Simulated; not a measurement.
Values are calculated unless marked as measured or tabulated.
Problem. The mean radii <r> (bohr) of the occupied orbitals of an atom or ion are listed with their occupations. Code: a radial shooting solver on a logarithmic mesh with Libxc functionals. Model: Dirac Kohn-Sham, PBE, spin-unpolarised, spherical densities, point nucleus.

| orbital | occ. | <r> |
|---|---|---|
| 1s1/2 | 2 | 0.01342 |
| 2s1/2 | 2 | 0.05553 |
| 2p1/2 | 2 | 0.04492 |
| 2p3/2 | 4 | 0.05529 |
| 3s1/2 | 2 | 0.1446 |
| 3p1/2 | 2 | 0.1357 |
| 3p3/2 | 4 | 0.1543 |
| 3d3/2 | 4 | 0.1329 |
| 3d5/2 | 6 | 0.1384 |
| 4s1/2 | 2 | 0.3125 |
| 4p1/2 | 2 | 0.3104 |
| 4p3/2 | 4 | 0.3460 |
| 4d3/2 | 4 | 0.3409 |
| 4d5/2 | 6 | 0.3513 |
| 4f5/2 | 6 | 0.3353 |
| 4f7/2 | 8 | 0.3402 |
| 5s1/2 | 2 | 0.6125 |
| 5p1/2 | 1.33333 | 0.6268 |
| 5p3/2 | 2.66667 | 0.6818 |

Name the element and its charge. Open shells, if any, are shared by 2j + 1.

Solution. Z = 93, neptunium, charge +27: Np27+ in [Kr] 4d10 4f14 5s2 5p4. The 1s radius gives Z: for a bare nucleus <r> = (2 gamma + 1)/(2Z) with gamma = sqrt(1 - (Z/c)^2), 0.01327 bohr for Z = 93, and screening makes it slightly larger (0.01342 here). The occupations add up to 66, and the charge is Z minus that.

Cost: the calculation behind this took 0.14 s on one thread of AMD EPYC 7R43. The host was shared, so the time is rough.
